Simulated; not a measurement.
The numbers below are computed, except where a source is named.
Es III, 97 electrons, occupied as [Rn] 5f11. Code: a radial shooting solver on a logarithmic mesh with Libxc functionals. Model: Dirac Kohn-Sham, relativistic LDA (MacDonald-Vosko exchange, VWN5 correlation), spin-unpolarised, spherical densities, finite nucleus; open shells fill j = l - 1/2 first; Fermi nuclear charge, rms radius 5.85 fm (estimated from 0.836 A^(1/3) + 0.57 fm).

Normalised radial functions P(r) = r R(r) (large component), r in bohr:

r,6p1/2
0.0005075,0.0093
0.0006823,0.0120
0.0009173,0.0154
0.001233,0.0199
0.001645,0.0256
0.002211,0.0335
0.002973,0.0442
0.003998,0.0586
0.005375,0.0777
0.007226,0.1021
0.009715,0.1315
0.01296,0.1617
0.01742,0.1863
0.02342,0.1886
0.03149,0.1465
0.04234,0.0423
0.05692,-0.1122
0.07653,-0.2442
0.1021,-0.2313
0.1372,-0.0025
0.1845,0.2975
0.2481,0.3192
0.3335,-0.0866
0.4484,-0.5036
0.6029,-0.3388
0.8041,0.3360
1.081,0.9080
1.453,0.9390
1.954,0.5978
2.627,0.2470
3.532,0.0622
4.749,0.0084

6p1/2: eigenvalue -49.749 eV, 4 radial nodes at r = 0.0462, 0.138, 0.317, 0.705 bohr, <r> = 1.43 bohr, 90 % of the charge inside 2.07 bohr.

Run time: the run behind this took 0.21 s on one thread (processor not recorded).
